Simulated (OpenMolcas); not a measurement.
A run on Ac+.

```yaml
Program: OpenMolcas 26.06
Method: "XMS-CASPT2, IPEA 0.3 Eh, no level shift (closed shells correlated: 6s 6p)"
Basis: ANO-RCC-VDZ [8s7p5d3f]
Scalar_Hamiltonian: DKH2, point nucleus
Active_space: 2 electrons in 5 orbitals (6d)
State_averaging: 2S+1 = 1 even, 15 roots; 2S+1 = 3 even, 10 roots kept (CI in the orbitals of an earlier block)
Spin-orbit_coupling: RASSI with atomic mean-field integrals over the reference wave functions, term energies averaged over their components
```

First CASPT2 step and the start of its output:

```
&CASPT2
XMultistate=15 1 2 3 4 5 6 7 8 9 10 11 12 13 14 15
Frozen=20 19
IPEA=0.3
MaxIter=60
WThr=0.0 0.3 0.05
PrWF=0.5
NoMix
```

```
--- CASPT2 ---
Orbital specifications:
      -----------------------

      Symmetry species                           1   2
                                                ag  au
      Frozen orbitals                           20  19
      Inactive orbitals                          1   3
      Active orbitals                            5   0
      Secondary orbitals                         7  20
      Deleted orbitals                           0   0
      Number of basis functions                 33  42
Type of calculation                        XMS-CASPT2
      Fock operator                              state-average
      IPEA shift                                 0.30
      Real shift                                 0.00
      Imaginary shift                            0.00
      The input orbitals will be transformed to quasi-canonical
      The input states will be rotated to diagonalize the Fock operator
Reference energy:      -25677.5818076598
      E2 (Non-variational):      -0.1380040885
      E2 (Variational):          -0.1380041111
      Total energy:          -25677.7198117709
      Residual norm:              0.0000002619
      Reference weight:           0.35095
      Contributions to the CASPT2 correlation energy
      Active & Virtual Only:          0.0122224761
      One Inactive Excited:          -0.0474193318
      Two Inactive Excited:          -0.1028072328
Reference energy:      -25677.5818076598
      E2 (Non-variational):      -0.1468450191
      E2 (Variational):          -0.1468450373
      Total energy:          -25677.7286526971
      Residual norm:              0.0000003239
      Reference weight:           0.36821
      Contributions to the CASPT2 correlation energy
      Active & Virtual Only:          0.0050635445
...
```

Over all roots the printed reference weights run from 0.33 to 0.93, and roots that are degenerate in the reference spread by up to 2200 cm-1.

Problem. Did the run give usable levels, and if not, why?

Solution. No. The equations converged, but the reference weight falls to 0.33 for at least one root against 0.93 for the best. A drop of that size marks an intruder state, so the energies of such roots and the levels built on them can't be trusted.

The OpenMolcas run behind this took 2.5 s of wall time on one thread (processor not recorded). The command was `OMP_NUM_THREADS=1 MOLCAS_MEM=2252 MOLCAS_PROJECT=a pymolcas a.inp > a.log`.
